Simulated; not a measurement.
The same substitution along the group B, Al, Ga, In.

Program: an electronic-structure code. Geometries: PBE0-D4/def2-TZVP. ΔE: electronic, gas phase. CBS: MP2 limit from def2 TZ/QZ plus the TZ coupled-cluster correction, frozen cores. This one scheme is used for every species. def2 core potentials past Kr. For Ga, In outer-core shells are correlated without core-valence functions, which leaves a few kJ/mol of doubt a bond. Scalar relativity is left out up to krypton.

| reaction | CCSD(T)/def2-SVP (kJ/mol) | CCSD(T)/CBS(def2) (kJ/mol) |
| --- | --- | --- |
| `C#CB(Cl)Cl` + `N[SiH3]` → `C#CN[SiH3]` + `ClBCl` | 83 | 95 |
| `C#[C][Al]([Cl])[Cl]` + `N[SiH3]` → `C#CN[SiH3]` + `[Cl][AlH][Cl]` | 93 | 114 |
| `C#[C][Ga]([Cl])[Cl]` + `N[SiH3]` → `C#CN[SiH3]` + `[Cl][GaH][Cl]` | 71 | 87 |
| `C#[C][In]([Cl])[Cl]` + `N[SiH3]` → `C#CN[SiH3]` + `[Cl][InH][Cl]` | 57 | 74 |

Largest T1 diagnostic: 0.013, for `C#[C][In]([Cl])[Cl]`.

Wall-clock times of runs on species here: PBE0-D4/def2-TZVP vibrational analysis (10 runs), 11 to 92 s each. They ran on 2 to 4 threads of various AMD EPYC, Arm Neoverse and Intel Xeon processors (where recorded). Some shared hosts; development build.
